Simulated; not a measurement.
# Nudged elastic band run: CH5AlN2Si

Input:

```yaml
crystal:
  periodic: [false, false, false]
  atoms:
    - { symbol: "N", position_ang: [-1.396067, 1.606883, -1.496276] }
    - { symbol: Al, position_ang: [-0.438811, 0.449932, -0.502694] }
    - { symbol: "N", position_ang: [-0.306765, -1.491746, -0.705009] }
    - { symbol: C, position_ang: [0.496976, -1.729166, 0.301187] }
    - { symbol: Si, position_ang: [1.074803, -0.129592, 1.353965] }
    - { symbol: H, position_ang: [-1.427998, 2.614251, -1.341037] }
    - { symbol: H, position_ang: [-1.966282, 1.323316, -2.294528] }
    - { symbol: H, position_ang: [0.824696, -2.758903, 0.538184] }
    - { symbol: H, position_ang: [0.652407, -0.106547, 2.819341] }
    - { symbol: H, position_ang: [2.570041, 0.170371, 1.329867] }
basis:
  gaussian: { orbitals: "6-31G" }
hamiltonian:
  xc: pbe
neb:
  order_check: false
  images: 7
  f_tol: 0.03
  max_iterations: 60
  final_atoms:
    - { symbol: "N", position_ang: [-0.85370029, 1.31903823, -0.63663752] }
    - { symbol: Al, position_ang: [1.00404131, 0.28966656, -0.87214586] }
    - { symbol: "N", position_ang: [0.00571526, -1.44104118, -1.08509737] }
    - { symbol: C, position_ang: [0.41596206, -1.5801574, 0.14409072] }
    - { symbol: Si, position_ang: [2.0007969, -0.70919612, 1.22210473] }
    - { symbol: H, position_ang: [-0.85558912, 2.29463146, -0.95627558] }
    - { symbol: H, position_ang: [-1.54570946, 0.75695066, -1.15126196] }
    - { symbol: H, position_ang: [-0.01523008, -2.35572972, 0.81867857] }
    - { symbol: H, position_ang: [0.9809203, 0.09509591, 2.1468644] }
    - { symbol: H, position_ang: [-1.05420687, 1.2795406, 0.37267988] }
  initial_path:
    images:
      - { positions_ang: [[-1.396067, 1.606883, -1.496276], [-0.438811, 0.449932, -0.502694], [-0.306765, -1.491746, -0.705009], [0.496976, -1.729166, 0.301187], [1.074803, -0.129592, 1.353965], [-1.427998, 2.614251, -1.341037], [-1.966282, 1.323316, -2.294528], [0.824696, -2.758903, 0.538184], [0.652407, -0.106547, 2.819341], [2.570041, 0.170371, 1.329867]] }
      - { positions_ang: [[-1.26514381, 1.61249437, -1.49365891], [-0.3783573, 0.38808812, -0.50714725], [-0.25804094, -1.54348248, -0.6836853], [0.54247106, -1.80460721, 0.34432442], [1.02415496, -0.17673145, 1.30243423], [-1.25011912, 2.59879679, -1.24094372], [-1.95675021, 1.38092645, -2.09547612], [0.85989915, -2.81436462, 0.61923783], [0.52828273, -0.10286152, 2.73332178], [2.23660349, 0.41054054, 1.02459304]] }
      - { positions_ang: [[-1.13422061, 1.61810574, -1.49104181], [-0.31790359, 0.32624424, -0.51160049], [-0.20931688, -1.59521897, -0.6623616], [0.58796612, -1.88004842, 0.38746183], [0.97350692, -0.22387089, 1.25090347], [-1.07224024, 2.58334259, -1.14085044], [-1.94721843, 1.4385369, -1.89642424], [0.89510229, -2.86982624, 0.70029166], [0.40415845, -0.09917605, 2.64730255], [1.90316598, 0.65071008, 0.71931907]] }
      - { positions_ang: [[-1.00329742, 1.62371711, -1.48842472], [-0.25744989, 0.26440036, -0.51605374], [-0.16059282, -1.64695545, -0.64103789], [0.63346118, -1.95548962, 0.43059925], [0.92285888, -0.27101034, 1.1993727], [-0.89436136, 2.56788838, -1.04075716], [-1.93768664, 1.49614736, -1.69737236], [0.93030544, -2.92528785, 0.78134549], [0.28003418, -0.09549057, 2.56128333], [1.56972846, 0.89087962, 0.41404511]] }
      - { positions_ang: [[-0.87237422, 1.62932848, -1.48580763], [-0.19699619, 0.20255649, -0.52050699], [-0.11186876, -1.69869193, -0.61971419], [0.67895625, -2.03093083, 0.47373666], [0.87221084, -0.31814978, 1.14784194], [-0.71648249, 2.55243418, -0.94066389], [-1.92815486, 1.55375781, -1.49832048], [0.96550858, -2.98074947, 0.86239932], [0.1559099, -0.09180509, 2.47526411], [1.23629095, 1.13104916, 0.10877114]] }
      - { positions_ang: [[-0.86770574, 1.55175592, -1.2735151], [0.10326319, 0.22433401, -0.60841671], [-0.08247275, -1.63427924, -0.73605999], [0.6132077, -1.91823747, 0.39132518], [1.15435735, -0.41591137, 1.16640764], [-0.75125914, 2.4879835, -0.94456681], [-1.83254351, 1.35455602, -1.41155585], [0.72032392, -2.82449453, 0.85146913], [0.3621625, -0.04507984, 2.39316418], [0.6636665, 1.16817202, 0.17474833]] }
      - { positions_ang: [[-0.86303726, 1.47418336, -1.06122257], [0.40352256, 0.24611152, -0.69632643], [-0.05307675, -1.56986655, -0.85240578], [0.54745915, -1.80554412, 0.30891369], [1.43650387, -0.51367295, 1.18497333], [-0.7860358, 2.42353282, -0.94846973], [-1.73693216, 1.15535423, -1.32479122], [0.47513925, -2.66823959, 0.84053894], [0.5684151, 0.00164541, 2.31106425], [0.09104204, 1.20529488, 0.24072551]] }
      - { positions_ang: [[-0.85836878, 1.39661079, -0.84893005], [0.70378193, 0.26788904, -0.78423615], [-0.02368074, -1.50545387, -0.96875158], [0.48171061, -1.69285076, 0.22650221], [1.71865038, -0.61143454, 1.20353903], [-0.82081246, 2.35908214, -0.95237266], [-1.64132081, 0.95615245, -1.23802659], [0.22995459, -2.51198465, 0.82960875], [0.7746677, 0.04837066, 2.22896433], [-0.48158241, 1.24241774, 0.3067027]] }
      - { positions_ang: [[-0.85370029, 1.31903823, -0.63663752], [1.00404131, 0.28966656, -0.87214586], [0.00571526, -1.44104118, -1.08509737], [0.41596206, -1.5801574, 0.14409072], [2.0007969, -0.70919612, 1.22210473], [-0.85558912, 2.29463146, -0.95627558], [-1.54570946, 0.75695066, -1.15126196], [-0.01523008, -2.35572972, 0.81867857], [0.9809203, 0.09509591, 2.1468644], [-1.05420687, 1.2795406, 0.37267988]] }
```

Launched with:

```bash
$ dft run input.yaml --threads 1 --pin off --max-ram 2048MiB --backend cpu --events-out ev --progress --plain --runs-dir out
```

Output, in part (warnings, iteration lines, the closing report on the highest movable image, with atoms numbered from 0):

```
NEB end point (image 0): max|allowed force component| = 1.609e-2 eV/Å (the criterion of neb.relax_end_points is 1.000e-2)
NEB end point (image 8): max|allowed force component| = 7.542e-3 eV/Å (the criterion of neb.relax_end_points is 1.000e-2)
NEB iter   1: max|band force component| = 8.266e0 eV/Å  barrier→ = 5.9247 eV  barrier← = 4.7501 eV  Δτ_max = 0.1991 Å  (375 SCF iters)
NEB iter   2: max|band force component| = 4.030e0 eV/Å  barrier→ = 3.3121 eV  barrier← = 2.1376 eV  Δτ_max = 0.2000 Å  (231 SCF iters)
NEB iter   3: max|band force component| = 2.275e0 eV/Å  barrier→ = 2.5728 eV  barrier← = 1.3982 eV  Δτ_max = 0.2000 Å  (223 SCF iters)
NEB iter   4: max|band force component| = 1.990e0 eV/Å  barrier→ = 2.3973 eV  barrier← = 1.2227 eV  Δτ_max = 0.2000 Å  (212 SCF iters)
NEB iter   5: max|band force component| = 1.547e0 eV/Å  barrier→ = 2.2445 eV  barrier← = 1.0699 eV  Δτ_max = 0.2000 Å  (214 SCF iters)
NEB iter   6: max|band force component| = 1.603e0 eV/Å  barrier→ = 2.2803 eV  barrier← = 1.1057 eV  Δτ_max = 0.1974 Å  (217 SCF iters)
NEB iter   7: max|band force component| = 1.296e0 eV/Å  barrier→ = 2.3730 eV  barrier← = 1.1985 eV  Δτ_max = 0.2000 Å  (216 SCF iters)
NEB iter   8: max|band force component| = 8.360e-1 eV/Å  barrier→ = 2.4025 eV  barrier← = 1.2279 eV  Δτ_max = 0.1991 Å  (208 SCF iters)
NEB iter   9: max|band force component| = 1.464e0 eV/Å  barrier→ = 2.0671 eV  barrier← = 0.8925 eV  Δτ_max = 0.1002 Å  (213 SCF iters)
NEB iter  10: max|band force component| = 1.021e0 eV/Å  barrier→ = 1.9020 eV  barrier← = 0.7275 eV  Δτ_max = 0.1009 Å  (201 SCF iters)
NEB iter  11: max|band force component| = 5.686e-1 eV/Å  barrier→ = 1.8217 eV  barrier← = 0.6471 eV  Δτ_max = 0.1003 Å  (204 SCF iters)
NEB iter  12: max|band force component| = 5.373e-1 eV/Å  barrier→ = 1.8344 eV  barrier← = 0.6598 eV  Δτ_max = 0.1021 Å  (203 SCF iters)
NEB iter  13: max|band force component| = 5.051e-1 eV/Å  barrier→ = 1.7929 eV  barrier← = 0.6184 eV  Δτ_max = 0.0505 Å  (209 SCF iters)
NEB iter  14: max|band force component| = 5.406e-1 eV/Å  barrier→ = 1.7651 eV  barrier← = 0.5905 eV  Δτ_max = 0.0501 Å  (195 SCF iters)
NEB iter  15: max|band force component| = 7.827e-1 eV/Å  barrier→ = 1.7396 eV  barrier← = 0.5650 eV  CI = image 7  Δτ_max = 0.0502 Å  (190 SCF iters)
NEB iter  16: max|band force component| = 1.143e0 eV/Å  barrier→ = 1.8620 eV  barrier← = 0.6875 eV  CI = image 7  Δτ_max = 0.1010 Å  (188 SCF iters)
NEB iter  17: max|band force component| = 1.197e0 eV/Å  barrier→ = 2.0917 eV  barrier← = 0.9172 eV  CI = image 7  Δτ_max = 0.2000 Å  (203 SCF iters)
NEB iter  18: max|band force component| = 1.030e0 eV/Å  barrier→ = 2.6418 eV  barrier← = 1.4673 eV  CI = image 7  Δτ_max = 0.2000 Å  (213 SCF iters)
NEB iter  19: max|band force component| = 1.243e0 eV/Å  barrier→ = 3.0839 eV  barrier← = 1.9093 eV  CI = image 7  Δτ_max = 0.2000 Å  (214 SCF iters)
NEB iter  20: max|band force component| = 1.310e0 eV/Å  barrier→ = 3.0201 eV  barrier← = 1.8456 eV  CI = image 7  Δτ_max = 0.1990 Å  (217 SCF iters)
NEB iter  21: max|band force component| = 6.659e-1 eV/Å  barrier→ = 2.7915 eV  barrier← = 1.6170 eV  CI = image 7  Δτ_max = 0.2000 Å  (209 SCF iters)
NEB iter  22: max|band force component| = 1.424e0 eV/Å  barrier→ = 2.7016 eV  barrier← = 1.5270 eV  CI = image 7  Δτ_max = 0.1010 Å  (211 SCF iters)
NEB iter  23: max|band force component| = 6.603e-1 eV/Å  barrier→ = 2.6634 eV  barrier← = 1.4888 eV  CI = image 7  Δτ_max = 0.1957 Å  (207 SCF iters)
NEB iter  24: max|band force component| = 3.992e-1 eV/Å  barrier→ = 2.6346 eV  barrier← = 1.4601 eV  CI = image 7  Δτ_max = 0.1936 Å  (204 SCF iters)
NEB iter  25: max|band force component| = 4.182e-1 eV/Å  barrier→ = 2.5946 eV  barrier← = 1.4200 eV  CI = image 7  Δτ_max = 0.1001 Å  (204 SCF iters)
NEB iter  26: max|band force component| = 3.263e-1 eV/Å  barrier→ = 2.5833 eV  barrier← = 1.4087 eV  CI = image 7  Δτ_max = 0.0999 Å  (189 SCF iters)
NEB iter  27: max|band force component| = 3.298e-1 eV/Å  barrier→ = 2.5774 eV  barrier← = 1.4028 eV  CI = image 7  Δτ_max = 0.0993 Å  (189 SCF iters)
NEB iter  28: max|band force component| = 1.959e-1 eV/Å  barrier→ = 2.5746 eV  barrier← = 1.4000 eV  CI = image 7  Δτ_max = 0.0992 Å  (188 SCF iters)
NEB iter  29: max|band force component| = 2.835e-1 eV/Å  barrier→ = 2.5742 eV  barrier← = 1.3996 eV  CI = image 7  Δτ_max = 0.0500 Å  (187 SCF iters)
NEB iter  30: max|band force component| = 2.719e-1 eV/Å  barrier→ = 2.5741 eV  barrier← = 1.3995 eV  CI = image 7  Δτ_max = 0.0499 Å  (180 SCF iters)
NEB iter  31: max|band force component| = 3.401e-1 eV/Å  barrier→ = 2.5741 eV  barrier← = 1.3995 eV  CI = image 7  Δτ_max = 0.0498 Å  (179 SCF iters)
NEB iter  32: max|band force component| = 3.941e-1 eV/Å  barrier→ = 2.5740 eV  barrier← = 1.3995 eV  CI = image 7  Δτ_max = 0.1035 Å  (181 SCF iters)
NEB iter  33: max|band force component| = 4.368e-1 eV/Å  barrier→ = 2.5740 eV  barrier← = 1.3995 eV  CI = image 7  Δτ_max = 0.1025 Å  (182 SCF iters)
NEB iter  34: max|band force component| = 4.800e-1 eV/Å  barrier→ = 2.5740 eV  barrier← = 1.3995 eV  CI = image 7  Δτ_max = 0.1015 Å  (174 SCF iters)
NEB iter  35: max|band force component| = 5.804e-1 eV/Å  barrier→ = 2.5740 eV  barrier← = 1.3995 eV  CI = image 7  Δτ_max = 0.2000 Å  (177 SCF iters)
NEB iter  36: max|band force component| = 5.389e-1 eV/Å  barrier→ = 2.5740 eV  barrier← = 1.3995 eV  CI = image 7  Δτ_max = 0.2000 Å  (177 SCF iters)
NEB iter  37: max|band force component| = 4.573e-1 eV/Å  barrier→ = 2.5740 eV  barrier← = 1.3995 eV  CI = image 7  Δτ_max = 0.2000 Å  (186 SCF iters)
NEB iter  38: max|band force component| = 7.963e-1 eV/Å  barrier→ = 2.5740 eV  barrier← = 1.3995 eV  CI = image 7  Δτ_max = 0.1012 Å  (194 SCF iters)
NEB iter  39: max|band force component| = 6.257e-1 eV/Å  barrier→ = 2.5740 eV  barrier← = 1.3995 eV  CI = image 7  Δτ_max = 0.1005 Å  (189 SCF iters)
NEB iter  40: max|band force component| = 3.116e-1 eV/Å  barrier→ = 2.5740 eV  barrier← = 1.3995 eV  CI = image 7  Δτ_max = 0.2000 Å  (182 SCF iters)
NEB iter  41: max|band force component| = 3.391e-1 eV/Å  barrier→ = 2.5740 eV  barrier← = 1.3995 eV  CI = image 7  Δτ_max = 0.1003 Å  (177 SCF iters)
NEB iter  42: max|band force component| = 3.222e-1 eV/Å  barrier→ = 2.5740 eV  barrier← = 1.3995 eV  CI = image 7  Δτ_max = 0.1002 Å  (179 SCF iters)
NEB iter  43: max|band force component| = 3.594e-1 eV/Å  barrier→ = 2.5740 eV  barrier← = 1.3995 eV  CI = image 7  Δτ_max = 0.1002 Å  (175 SCF iters)
NEB iter  44: max|band force component| = 2.973e-1 eV/Å  barrier→ = 2.5740 eV  barrier← = 1.3995 eV  CI = image 7  Δτ_max = 0.1000 Å  (177 SCF iters)
NEB iter  45: max|band force component| = 2.873e-1 eV/Å  barrier→ = 2.5740 eV  barrier← = 1.3995 eV  CI = image 7  Δτ_max = 0.1001 Å  (179 SCF iters)
NEB iter  46: max|band force component| = 2.483e-1 eV/Å  barrier→ = 2.5740 eV  barrier← = 1.3995 eV  CI = image 7  Δτ_max = 0.0957 Å  (173 SCF iters)
NEB iter  47: max|band force component| = 3.431e-1 eV/Å  barrier→ = 2.5740 eV  barrier← = 1.3995 eV  CI = image 7  Δτ_max = 0.0486 Å  (175 SCF iters)
NEB iter  48: max|band force component| = 2.226e-1 eV/Å  barrier→ = 2.5740 eV  barrier← = 1.3995 eV  CI = image 7  Δτ_max = 0.0490 Å  (172 SCF iters)
NEB iter  49: max|band force component| = 1.685e-1 eV/Å  barrier→ = 2.5740 eV  barrier← = 1.3995 eV  CI = image 7  Δτ_max = 0.0487 Å  (167 SCF iters)
NEB iter  50: max|band force component| = 9.402e-2 eV/Å  barrier→ = 2.5740 eV  barrier← = 1.3995 eV  CI = image 7  Δτ_max = 0.0443 Å  (172 SCF iters)
NEB iter  51: max|band force component| = 8.626e-2 eV/Å  barrier→ = 2.5740 eV  barrier← = 1.3995 eV  CI = image 7  Δτ_max = 0.0216 Å  (162 SCF iters)
NEB iter  52: max|band force component| = 6.925e-2 eV/Å  barrier→ = 2.5740 eV  barrier← = 1.3995 eV  CI = image 7  Δτ_max = 0.0306 Å  (168 SCF iters)
NEB iter  53: max|band force component| = 1.435e-1 eV/Å  barrier→ = 2.5740 eV  barrier← = 1.3995 eV  CI = image 7  Δτ_max = 0.0153 Å  (174 SCF iters)
NEB iter  54: max|band force component| = 1.382e-1 eV/Å  barrier→ = 2.5740 eV  barrier← = 1.3995 eV  CI = image 7  Δτ_max = 0.0076 Å  (159 SCF iters)
NEB iter  55: max|band force component| = 3.714e-2 eV/Å  barrier→ = 2.5740 eV  barrier← = 1.3995 eV  CI = image 7  Δτ_max = 0.0153 Å  (169 SCF iters)
NEB iter  56: max|band force component| = 4.168e-2 eV/Å  barrier→ = 2.5740 eV  barrier← = 1.3995 eV  CI = image 7  Δτ_max = 0.0076 Å  (162 SCF iters)
NEB iter  57: max|band force component| = 2.520e-2 eV/Å  barrier→ = 2.5740 eV  barrier← = 1.3995 eV  CI = image 7  Δτ_max = 0.0000 Å  (380 SCF iters)
Total energy: -18554.47678779 eV, -681.8644452754 hartree
Atom 0 at    -0.763796     1.285524    -0.847646 Å, force    -0.000002     0.000000    -0.000003 eV/Å
Atom 1 at     0.808032     0.249301    -1.206121 Å, force     0.000002     0.000003    -0.000002 eV/Å
Atom 2 at     0.172596    -1.644902    -1.114734 Å, force    -0.000001    -0.000003    -0.000000 eV/Å
Atom 3 at     0.336653    -1.620125     0.169775 Å, force     0.000003     0.000006     0.000005 eV/Å
Atom 4 at     1.531301    -0.272056     1.159303 Å, force    -0.000002    -0.000002    -0.000000 eV/Å
Atom 5 at    -0.708126     2.290806    -0.650806 Å, force     0.000000     0.000001     0.000000 eV/Å
Atom 6 at    -1.718543     1.005893    -1.106260 Å, force    -0.000001     0.000000    -0.000001 eV/Å
Atom 7 at    -0.117611    -2.382733     0.832284 Å, force    -0.000002    -0.000003    -0.000000 eV/Å
Atom 8 at     0.667328     0.332181     2.311864 Å, force     0.000000    -0.000001    -0.000000 eV/Å
Atom 9 at    -0.124833     0.704909     0.455341 Å, force     0.000003    -0.000001     0.000003 eV/Å
Dipole moment:    -0.535901     0.649168    -0.212622 e Å
```

The forces met the threshold. The profile has 2 maxima (images 3, 7) with wells between them (image 5): this band takes more than one step, which may be the mechanism or a detour left from its start path. Neighbouring images differ by up to 1.4 eV, so the band resolves the path poorly. A vibrational analysis at the climbing image gives one clearly imaginary mode, 1082i cm⁻¹: a first-order saddle point. The orbitals stay closed-shell, which can raise the energy where a bond breaks towards radicals; this wasn't checked here. Limits of this set-up: no polarisation functions.

Final band (atoms are numbered from 1 in the order of the input):

```
image  path coordinate (Å)  energy (eV)  Si5–H10 (Å)  N1–H10 (Å)
    0                 0.00         0.00         1.53        5.08
    1                 1.30         0.75         1.49        3.82
    2                 2.60         1.03         1.80        3.04
    3                 3.90         1.27         1.82        3.04
    4                 5.20         0.61         1.55        3.70
    5                 6.50         0.46         1.52        3.56
    6                 7.80         1.29         1.55        2.54
    7                 9.10         2.57         2.05        1.56
    8                10.61         1.17         3.74        1.03
```

Time of the run: 12 min on 1 thread of Intel(R) Xeon(R) 6975P-C (Granite Rapids), on a shared host, peak memory 0.24 GiB.
